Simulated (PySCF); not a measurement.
Harmonic spectrum computed at PBE0 in the def2-TZVPD basis family (core potentials from Rb on, PySCF, no spin–orbit coupling):

```csv
symmetry,ω (cm⁻¹),IR (km/mol)
a1,154,6.6
b2,432,168
a1,435,18.6
```

Task: Which molecule gave it? In each, all ligands are bound to the one heavy central atom.
A. AsS₂⁻ (singlet)
B. BiS₂⁻ (singlet)
C. AtS₂⁻ (singlet)
D. SbS₂⁻ (singlet)

Result: D. It has C2v symmetry with Sb–S 2.281 Å (×2).

Cost: 4 timed runs behind this (inputs of 3 atoms) took 23 s to 1.7 min of wall time each, on 2 to 4 threads of Intel Xeon Platinum 8275CL (Skylake/Cascade Lake), where recorded. Some hosts were shared with other jobs.
